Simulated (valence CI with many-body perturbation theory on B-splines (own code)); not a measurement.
Sensitivity of CI+MBPT for Br²⁺

Computed by relativistic CI+MBPT: five valence electrons over a frozen Dirac-Fock core [Ar] 3d10, radial functions for each j: 6 s, 6 p, 5 d, 3 f, 1 g, with the one-electron correlation potential Σ1 (screened to all orders), the two-electron term Σ2, the three-electron term Σ3, Breit, model QED; selected single and double excitations, second order for the rest, scaled by the run's own slope (own B-spline code, finite nucleus).

Against 7 measured levels this calculation errs by 563 cm⁻¹ on average and by 1416 at most. These come from a selection out of Moore, Atomic Energy Levels, vol. II, NSRDS-NBS 35 (1971 reprint of NBS Circular 467, 1952), an old analysis. Levels without a partner in it may be off by more. Among the levels kept, up to 2800 cm⁻¹ of a level comes from second order outside the variational space, and about a tenth of that is noise between levels of different J, which matters for small intervals. 1 measured level below the end of the list, from 147558 cm⁻¹ on, found no clear computed partner.

The reference run has the lowest level 4s2 4p3 4S°_3/2 and an ionisation energy of 34.8174 eV. Its largest variational space holds 10013 state functions.

Names give the largest LS component (configuration and term), which can be under half, so a name can repeat, a term be missing and a line seem to break the LS rules; names also repeat where a configuration has a term twice.

Changed runs:
A. hole-hole ladder in Σ2 on → off
B. Breit term on → off; QED terms on → off
C. highest l in the core sums 6 → 7; averaging of valence orbitals over low configurations on → off
D. correlating orbitals by l 3 3 3 2 1 → 2 2 1 1 0; natural orbitals for correlation on → off (bad on purpose)

Excitation energies of the reference run in cm⁻¹, and shifts in cm⁻¹:

| Level | Reference | A | B | C | D |
| --- | --- | --- | --- | --- | --- |
| 4s2 4p3 2D°_3/2 | 15448 | +11 | -14 | +1.1 | +2754 |
| 4s2 4p3 2D°_5/2 | 16496 | +10 | +19 | -0.9 | +2776 |
| 4s2 4p3 2P°_1/2 | 27450 | +17 | +19 | +0.8 | +2665 |
| 4s2 4p3 2P°_3/2 | 28901 | +16 | +64 | -0.3 | +2627 |
| 4s 4p4 4P_5/2 | 101213 | -19 | +141 | -1.5 | -33 |
| 4s 4p4 4P_3/2 | 103797 | -20 | +181 | -2.9 | -74 |
| 4s 4p4 4P_1/2 | 105039 | -19 | +199 | -2.4 | -62 |
| 4s 4p4 2D_3/2 | 123901 | -7.5 | +157 | -3.5 | +2380 |
| 4s 4p4 2D_5/2 | 124537 | -7.6 | +182 | -3.1 | +2431 |
| 4s2 4p2 4d 2P_3/2 | 134952 | -8.0 | +131 | -5.0 | +1505 |
| 4s2 4p2 4d 2P_1/2 | 137315 | -6.6 | +157 | -3.8 | +1529 |
| 4s2 4p2 4d 4F_3/2 | 139633 | -13 | +67 | +0.4 | +1409 |
| Ionisation energy (eV) | 34.8174 | -0.0035 | -0.00029 | -0.0034 | -0.1007 |

Time and hardware: 5 timed runs behind this needed 54 to 89 s of wall time each (median 86 s), on one thread of Intel Xeon Platinum 8259CL (Skylake/Cascade Lake). The hosts were shared with other jobs, which can slow a run.
